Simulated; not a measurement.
Start from `[CH3][AlH][C](=O)S` and change one atom or group to get `C#CC(=O)S`.

PBE0-D4/def2-TZVP geometries, multiplicity 1. Each molecule was computed in one conformer, which needn't be the lowest.

| property | `[CH3][AlH][C](=O)S` |
| --- | --- |
| HOMO energy (B3LYP/def2-TZVPP) / eV | -6.50 |
| HOMO–LUMO gap (PBE0/def2-TZVPP) / eV | 4.45 |
| LUMO energy (PBE0/def2-TZVPP) / eV | -2.25 |
| HOMO–LUMO gap (ωB97M-V/def2-TZVPP) / eV | 8.40 |
| HOMO–LUMO gap (PBE/def2-TZVPP) / eV | 2.34 |
| size of the dipole moment (B3LYP/def2-TZVPP) / D | 3.64 |

Problem. Give the same properties after the change, and the shifts. (An estimate is asked.)

Solution. The calculation gave: 
```tsv
property	`C#CC(=O)S`	shift
HOMO energy (B3LYP/def2-TZVPP) / eV	-7.89	-1.39
HOMO–LUMO gap (PBE0/def2-TZVPP) / eV	6.11	1.66
LUMO energy (PBE0/def2-TZVPP) / eV	-2.03	0.22
HOMO–LUMO gap (ωB97M-V/def2-TZVPP) / eV	10.46	2.06
HOMO–LUMO gap (PBE/def2-TZVPP) / eV	3.71	1.37
size of the dipole moment (B3LYP/def2-TZVPP) / D	2.11	-1.53
```

With PBE0 the HOMO falls by 1.44 eV and the LUMO rises by 0.22 eV, so the gap widens by about 1.66 eV. PBE moves the HOMO by -1.24 eV and ωB97M-V by -1.45 eV. Dipoles are sizes alone; their direction can turn.

B3LYP here is the variant with VWN-RPA as its local correlation; programs differ in this.

Positive LUMOs are unbound, so they and the gaps depend on the basis.

Wall times of runs on species here (7 to 10 atoms): PBE0-D4/def2-TZVPP single point (2 runs), 3.1 s each on 2 to 4 threads; B97M-V/def2-TZVPP single point, 10 s on 2 threads; PBE0-D4/def2-TZVP relaxation (2 runs), 29 to 93 s each on 2 to 4 threads; PBE0-D4/def2-TZVP vibrational analysis, 1.8 min on 2 threads. The processor was Arm Neoverse V1. The hosts were shared, and the program was a development build.
